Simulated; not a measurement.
Valence configurations of Bh I (all share [Rn]). Calculated with a radial shooting solver on a logarithmic mesh with Libxc functionals: Dirac Kohn-Sham, PBE, spin-unpolarised, spherical densities, point nucleus; open shells are shared between the two j in proportion to 2j + 1. Energies are relative to 5f14 6d5 7s2; eigenvalues in eV.

valence           E (eV)  e(5f5/2)  e(5f7/2)  e(6d3/2)  e(6d5/2)  e(7p1/2)
5f14 6d5 7s2       0.000   -37.830   -33.750    -5.457    -3.821         -
5f14 6d7           6.311   -35.632   -31.557    -4.239    -2.766         -
5f14 6d6 7p1       8.982   -38.494   -34.417    -6.441    -4.812    -3.246
5f14 6d5.5 7s1.5   1.487   -37.213   -33.135    -5.107    -3.514         -
5f12 6d7 7s2      71.448   -49.097   -44.757    -7.405    -5.323         -
5f12 6d5 7s2 7p2  84.460   -56.589   -52.240   -13.095   -10.685    -5.179
5f13 6d6.5 7s1.5  34.550   -42.738   -38.529    -6.017    -4.202         -
5f13 6d7 7s1      35.814   -42.080   -37.873    -5.630    -3.859         -
5f14 6d5 7s1 7p1   6.224   -39.788   -35.708    -7.181    -5.467    -3.454
5f14 6d6.5 7s0.5   4.647   -36.114   -32.038    -4.498    -2.986         -

NIST lists [Rn] 5f14 6d5 7s2 as the ground configuration; this level of theory agrees among the configurations tried. The energies are those of spherical spin-averaged densities, not of single terms.

Run times: 10 timed runs behind this took 0.25 to 0.28 s of wall time each (median 0.26 s), on one thread (processor not recorded).
